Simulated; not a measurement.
`FB[CH2][GeH3]`, relaxed with RKS PBE-D4/def2-SVP from a rough embedded geometry. The force threshold is 0.03 eV/Å; the program also tests the step.

The species carries charge 0 and has multiplicity 1.

Start:

```xyz
10

F     1.356    2.493    0.336
B     0.968    1.242   -0.139
C    -0.151    0.438    0.616
Ge   -0.625   -1.258   -0.308
H     1.478    0.794   -1.112
H    -1.111    1.060    0.645
H     0.107    0.213    1.646
H     0.692   -2.113   -0.329
H    -1.697   -1.956    0.424
H    -1.017   -0.913   -1.779
```

**Question.** By how much does the energy fall, and how many steps does the optimiser take? (An estimate is asked.)

**Answer.** The program gave: 35.55 kJ/mol, in 20 steps, 1 of them rejected.

**Question.** Which bonds change most? (An estimate is asked.)

**Answer.** The calculation gave: Ge4–H9 from 1.474 to 1.551 Å; F1–B2 from 1.393 to 1.341 Å; B2–H5 from 1.186 to 1.223 Å; C3–H6 from 1.143 to 1.109 Å.

**Question.** Give the relaxed structure. (Estimate.)

**Answer.** The program gave:
```xyz
10

F     0.618    2.268   -0.811
B     0.991    1.209   -0.078
C    -0.063    0.415    0.738
Ge   -0.654   -1.133   -0.373
H     2.173    0.901   -0.142
H    -0.978    0.994    0.976
H     0.359   -0.039    1.657
H     0.541   -2.081   -0.648
H    -1.754   -1.905    0.403
H    -1.233   -0.629   -1.722
```
